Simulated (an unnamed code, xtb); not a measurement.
PBE against B3LYP (VWN5) for Ga2H2O, multiplicity 1. Each level is taken at its own relaxed geometries (xtb for GFN2-xTB; the unnamed code for the rest; where no basis is named, def2-TZVP; correlated levels with the program's default frozen cores; DFT functionals carry a dispersion term only where D3 is named).

The structure compared is the lowest at B3LYP (VWN5) among those that both levels reach and that pass the checks made (modes over 15 cm⁻¹, clear bonding, no singlet with degenerate open orbitals and, where defined, T1 under 0.022 for singlets or 0.03 for open shells and <S²> within 0.1 of the pure value). Its geometry at PBE:

```xyz
5

O      0.9764    -0.1798    -0.0276
Ga     2.7606    -0.5050    -0.0768
Ga    -0.7879     0.1442     0.0220
H     -1.7315    -1.1124    -0.0690
H     -1.2175     1.6530     0.1514
```
Charge 0, spin multiplicity 1.

```
quantity                                                                                       GFN2-xTB    PBE  B3LYP (VWN5)    MP2
---------------------------------------------------------------------------------------------  --------  -----  ------------  -----
[O][Ga][GaH2] (C2v) above [Ga][O][GaH2] (C2v) (kcal/mol)                                              -   43.8             ?   45.1
formed Ga–O (bonds: 1 Ga–Ga, 1 Ga–H, 2 Ga–O, 1 H–O) (Cs) above [Ga][O][GaH2] (C2v) (kcal/mol)         -   15.1             ?   26.1
mean Ga–H bond (Å)                                                                                1.560  1.574             ?  1.554
mean O–Ga bond (Å)                                                                                1.780  1.804             ?  1.785
highest mode (cm⁻¹)                                                                                1635   1920             ?   2051
harmonic zero-point energy (kcal/mol)                                                              8.51   9.85             ?  10.49
```

**Question.** Estimate the withheld B3LYP (VWN5) values from the levels shown.

**Answer.** 
- [O][Ga][GaH2] (C2v) above [Ga][O][GaH2] (C2v) (kcal/mol), B3LYP (VWN5): 52.4
- formed Ga–O (bonds: 1 Ga–Ga, 1 Ga–H, 2 Ga–O, 1 H–O) (Cs) above [Ga][O][GaH2] (C2v) (kcal/mol), B3LYP (VWN5): 17.9
- mean Ga–H bond (Å), B3LYP (VWN5): 1.567
- mean O–Ga bond (Å), B3LYP (VWN5): 1.795
- highest mode (cm⁻¹), B3LYP (VWN5): 1960
- harmonic zero-point energy (kcal/mol), B3LYP (VWN5): 10.16

PBE − B3LYP (VWN5): [O][Ga][GaH2] (C2v) above [Ga][O][GaH2] (C2v) (kcal/mol) -8.6; formed Ga–O (bonds: 1 Ga–Ga, 1 Ga–H, 2 Ga–O, 1 H–O) (Cs) above [Ga][O][GaH2] (C2v) (kcal/mol) -2.9; mean Ga–H bond (Å) +0.007; mean O–Ga bond (Å) +0.009; highest mode (cm⁻¹) -41; harmonic zero-point energy (kcal/mol) -0.31.

A dash: that level gave no like point that passes the checks.

Energy differences are electronic, without zero-point terms. The ab initio and DFT runs are restricted. MP2 started from a stationary point reached with B3LYP (VWN5)/def2-TZVP. Only some starts were tried; other isomers or loose complexes may lie lower. Modes are matched by rank, not by symmetry. 

B3LYP (VWN5) is itself an approximate functional, so these are differences between two approximations. Differences are taken before rounding.
Bonds are judged by distance (1.2 times the sum of covalent radii, 1.32 for bridging hydrogen, 1.5 where pieces are held stiffly; atoms across a flat four-ring of two O, N, S or halogen bridges, and doubly bridged s-block atoms, are not joined).
